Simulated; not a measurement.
Total energies of InMe2Cl (C₂H₆ClIn) from the program at PBE-D4/def2-TZVPD, gas phase (1 Eh = 27.2114 eV = 2625.5 kJ/mol). The reference geometry is relaxed at PBE0-D4/def2-SVP.

| atom | x (Å) | y (Å) | z (Å) |
| --- | --- | --- | --- |
| In1 | 0.153 | 0.244 | 0.372 |
| C2 | 1.018 | 0.974 | -1.454 |
| H3 | 0.229 | 1.381 | -2.104 |
| H4 | 1.524 | 0.157 | -1.989 |
| H5 | 1.743 | 1.766 | -1.221 |
| C6 | -1.222 | -1.299 | 0.959 |
| H7 | -0.792 | -2.286 | 0.734 |
| H8 | -2.168 | -1.197 | 0.408 |
| H9 | -1.414 | -1.222 | 2.038 |
| Cl10 | 0.929 | 1.481 | 2.258 |

```json
{"state": "charge 0 singlet", "geometry": "reference", "energy (Eh)": "-729.95657"}
{"state": "charge -1 doublet", "geometry": "reference", "energy (Eh)": "-729.95750"}
{"state": "free In atom (doublet)", "geometry": "–", "energy (Eh)": "-190.11743"}
{"state": "free C atom (triplet)", "geometry": "–", "energy (Eh)": "-37.79605"}
{"state": "free H atom (doublet)", "geometry": "–", "energy (Eh)": "-0.49962"}
{"state": "free Cl atom (doublet)", "geometry": "–", "energy (Eh)": "-459.95933"}
```

In the def2 sets In takes a core potential; there is no spin–orbit coupling.

Question: Work out the vertical electron affinity, to the doublet.

Answer: E(charge 0 singlet) − E(charge -1 doublet) = -729.95657 − (-729.95750) = 0.00093 Eh = 0.03 eV; so near zero that its sign isn't settled.

Question: What is the binding energy per atom against free atoms?

Answer: Atoms: 1 × (-190.11743) + 2 × (-37.79605) + 6 × (-0.49962) + 1 × (-459.95933) = -728.66658 Eh. Binding: -728.66658 − (-729.95657) = 1.28999 Eh = 35.10 eV, or 3.51 eV for each of 10 atoms (no zero-point energy, no counterpoise term).

At PBE-D4/def2-TZVPD the highest occupied level of the charge -1 doublet lies above zero (up to 1.40 eV). Energy differences put its binding near zero (0.03 eV; vertical, to the charge 0 singlet, at PBE-D4/def2-TZVPD), which leaves it undecided. At PBE-D4/def2-TZVPD the gap within one spin of the charge -1 doublet nearly closes, so an electron or hole may be smeared out by delocalisation error.

Of two timed runs behind this (PBE-D4/def2-TZVPD single point; inputs of 10 atoms), the shorter needed 4.6 s of wall time and the longer 23 s, on 2 threads of Arm Neoverse V1. Launch command: `dft run in.yaml --threads 2 --pin off --events-out ev --progress --plain --max-ram 4352MiB`. The hosts were shared, and the program was a development build.
